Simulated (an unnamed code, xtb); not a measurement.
Zero-point energy: GFN2-xTB against PBE0 for 10 period-4 main-group species (kcal/mol; each level at its own relaxed geometries; xtb for GFN2-xTB; the unnamed code for the rest; where no basis is named, def2-TZVP; DFT functionals carry a dispersion term only where D3 is named).

| species | quantity | GFN2-xTB | PBE | PBE0 | GFN2-xTB − PBE0 |
|---|---|---|---|---|---|
| C3H8Ga2, [CH2]1[CH2][GaH][CH2][GaH]1 (C1), singlet | harmonic zero-point energy | 52.72 | 55.72 | 57.54 | -4.82 |
| C2H4Ga2 (SMILES [GaH2][C]#[C][GaH2]), singlet | harmonic zero-point energy | 18.63 | 21.70 | 22.47 | -3.83 |
| C2H8GaN (SMILES C[CH2][GaH][NH2]), singlet | harmonic zero-point energy | 57.21 | 58.99 | 60.85 | -3.64 |
| C3H9Ga (SMILES CC[CH2][GaH2]), singlet | harmonic zero-point energy | 63.40 | 64.45 | 66.47 | -3.07 |
| C2H8Ge2 (SMILES [GeH3]/[CH]=[CH]/[GeH3]), singlet | harmonic zero-point energy | 46.92 | 47.64 | 49.36 | -2.44 |
| GeF2(CH3)2, singlet | harmonic zero-point energy | 46.48 | 47.43 | 48.91 | -2.43 |
| C2H10Ge2 (SMILES [CH3][GeH2][CH2][GeH3]), singlet | harmonic zero-point energy | 61.91 | 62.31 | 64.30 | -2.38 |
| Ge(CH3)3(OH), singlet | harmonic zero-point energy | 75.19 | 74.96 | 77.23 | -2.04 |
| C3H10Ge, [CH3][GeH]([CH3])[CH3] (C3v), singlet | harmonic zero-point energy | 72.08 | 71.60 | 73.70 | -1.62 |
| GeCl3(CH3), singlet | harmonic zero-point energy | 24.44 | 24.99 | 25.80 | -1.35 |

Over these rows GFN2-xTB lies above PBE0 in 0 and below it in 10. Mean signed difference -2.76 kcal/mol (median -2.44), mean absolute 2.76 kcal/mol. Range: -4.82 (C3H8Ga2, [CH2]1[CH2][GaH][CH2][GaH]1 (C1), singlet) to -1.35 (GeCl3(CH3), singlet); the mean absolute value is 5.0 % of the mean PBE0 value.

PBE0 is itself an approximate functional, so these are differences between two approximations. How the rows were picked: each rests on the lowest structure that PBE0 found for a species, here main-group singlets alone, and only if it has the bonds drawn (isomer and cluster sets apart). 98 such values of this class stand on points that pass the checks (modes over 15 cm⁻¹, clear bonding, no singlet with degenerate open orbitals and, where defined, T1 under 0.022 for singlets or 0.03 for open shells and <S²> within 0.1 of the pure value); species with a large T1 in CCSD(T) are not taken. For 73 of them GFN2-xTB reaches like points (same bonds, angles within 12°, torsions within 30°, angle sums at three-coordinate atoms within 8°) that pass too; the other 25 are left out, so the spread may be understated. These 10, one a species, are a random draw from those not tabulated elsewhere. Differences are taken before rounding.
